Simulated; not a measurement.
Cf4+, 94 electrons, occupied as [Rn] 5f7 7s1 (not the ground configuration).

All-electron calculation, scalar-relativistic Kohn-Sham, BLYP, spin-polarised, spherical densities, finite nucleus; open shells are filled with parallel spins first (spin-orbit coupling, left out, can overturn this in heavy ions); Fermi nuclear charge, rms radius 5.84 fm (estimated from 0.836 A^(1/3) + 0.57 fm). Program: a radial shooting solver on a logarithmic mesh with Libxc functionals.

Energy parts (eV):
part                       energy
total                  -895549.67
kinetic                1082597.78
electron-nucleus      -2288916.64
Hartree                 325172.48
exchange-correlation    -14403.29

Orbitals (lengths in bohr, moments of r in powers of bohr; <r^-3> diverges for s and p1/2):
orbital,occ.,eigenvalue (eV),<r>,<r^-3>,<r^2>
1s up,1,-135551.8,0.01240,-,0.0002179
1s down,1,-135551.8,0.01240,-,0.0002179
2s up,1,-26025.78,0.05199,-,0.003227
2s down,1,-26025.73,0.05199,-,0.003227
2p up,3,-21126.20,0.04935,62460,0.002991
2p down,3,-21126.15,0.04935,62460,0.002991
3s up,1,-6744.700,0.1343,-,0.02069
3s down,1,-6743.641,0.1343,-,0.02069
3p up,3,-5404.217,0.1400,15530,0.02278
3p down,3,-5403.096,0.1400,15540,0.02278
3d up,5,-4350.068,0.1278,1622,0.01908
3d down,5,-4349.180,0.1278,1623,0.01908
4s up,1,-1821.072,0.2889,-,0.09417
4s down,1,-1820.384,0.2890,-,0.09419
4p up,3,-1384.124,0.3140,4225,0.1119
4p down,3,-1383.547,0.3140,4223,0.1119
4d up,5,-982.9233,0.3247,407.4,0.1212
4d down,5,-982.2773,0.3246,407.2,0.1211
4f up,7,-572.2469,0.3156,93.44,0.1158
4f down,7,-571.2258,0.3155,93.42,0.1157
5s up,1,-458.9799,0.5893,-,0.3880
5s down,1,-455.7244,0.5877,-,0.3859
5p up,3,-319.7504,0.6659,1074,0.4973
5p down,3,-315.6249,0.6639,1085,0.4945
5d up,5,-183.4365,0.7673,87.33,0.6672
5d down,5,-178.6881,0.7657,88.22,0.6650
6s up,1,-107.3722,1.250,-,1.741
6s down,1,-103.4311,1.263,-,1.775
6p up,3,-71.3698,1.514,200.0,2.560
6p down,3,-68.4807,1.535,190.2,2.632
5f up,7,-57.5603,1.043,11.60,1.284
5f down,0,-52.9336,1.061,11.40,1.336
7s up,1,-36.2196,2.702,-,8.071
7s down,0,-34.9322,2.745,-,8.333

The highest occupied level is 7s up at -36.220 eV. The configuration is held as typed, so some empty levels lie below it. The density falls to 0.001 e/bohr^3 at r = 3.81 bohr.

Timing: the calculation behind this took 0.27 s of wall time on one thread (processor not recorded).
